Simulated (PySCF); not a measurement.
H₃BF₃N, triplet, at the geometry of the source list (a higher spin typed on purpose: for a closed-shell molecule this is an excited state), with bond 2-1 at 2.2 times its length.

PySCF was given this input:
```python
from pyscf import gto, scf

mol = gto.Mole()
mol.atom = '''
    B    -0.104500    0.529800    0.669800
    F     2.662000    1.314320    1.409660
    F    -0.732100   -0.228200    1.593500
    F    -0.854300    1.538300    0.177300
    N     0.105400   -0.534300   -0.675500
    H    -0.511300   -0.228500   -1.423200
    H    -0.133000   -1.476200   -0.377300
    H     1.076800   -0.487300   -0.970700
'''
mol.basis = 'sto-3g'
mol.charge = 0
mol.spin = 2
mol.verbose = 5
mol.build()

mf = scf.UHF(mol)
mf.kernel()
mo_i, mo_e, stable_i, stable_e = mf.stability(internal=True, external=True, return_status=True, nroots=6, tol=1e-6)
print('internally stable:', stable_i, ' externally stable:', stable_e)
if not stable_i:
    umf = mf.copy()
    umf.scf_summary = {}
    umf.kernel(umf.make_rdm1(mo_i, mf.mo_occ))
```

The questions ask for the first SCF solution, before the instability is followed.

Question: What HOMO energy does HF/STO-3G run with PySCF give?

Answer: -3.89 eV

Question: Give the dipole moment at the level HF/STO-3G.

Answer: 5.52 D

Question: Give the <S^2> at the level HF/STO-3G.

Answer: 2.002

Question: Predict the number of basis functions from HF/STO-3G.

Answer: 28

Question: Give the nuclear repulsion energy at the level HF/STO-3G.

Answer: 161.1394 Eh

The first SCF solution is internally unstable, so it isn't the lowest state: following the instability lowers the energy from -373.93605 to -373.93653 Eh. The HOMO energy, dipole moment and <S^2> above belong to the first, higher solution.
